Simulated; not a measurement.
Reaction (cleavage of the Si–Si bond): `C[SiH2][SiH2]O` + `BNC` → `BN(C)[SiH2]C` + silanol

Program: an electronic-structure code. Geometries: PBE0-D4/def2-TZVP. ΔE: electronic, gas phase. CCSD(T)/CBS is the MP2 limit (def2-TZVPP, def2-QZVPP) plus CCSD(T) − MP2 in def2-TZVPP, frozen cores. Functionals use def2-TZVPP. One conformer a species, not always the lowest.

```tsv
level	ΔE (kJ/mol)
PBE-D4	-25.3
BHLYP	-48.9
```

(1) What does CCSD(T)/CBS give? (An estimate is asked.)

Largest T1 diagnostic among the species: 0.012.

Answers

(1) The calculation gave: -50.5 kJ/mol. The listed levels differ from it by 25.2, 1.6 kJ/mol.

From BLYP to BHLYP (50 % exact exchange), in def2-TZVPP and without D4, ΔE moves by −16.2 kJ/mol. The D4 term adds −5.6 kJ/mol with B3LYP and −3.0 kJ/mol with PBE0; it sums over pairs of atoms, weighted by their polarisabilities, and B3LYP, whose exchange is more repulsive, gets the larger term.

B3LYP here is the variant with VWN-RPA as its local correlation; programs differ in this.

CCSD(T)/CBS has its own doubt, a few kJ/mol and more with outer-core shells, so smaller differences from it don't rank the levels.

Wall times of runs on species here (6 to 15 atoms): PBE-D4/def2-TZVPP single point (4 runs), 0.9 to 2.8 s each; PBE0-D4/def2-TZVP vibrational analysis (4 runs), 22 s to 3.4 min each. They ran on 2 to 4 threads of Arm Neoverse V1 or Arm Neoverse V2 (where recorded). Some hosts were shared with other jobs. The program was a development build.
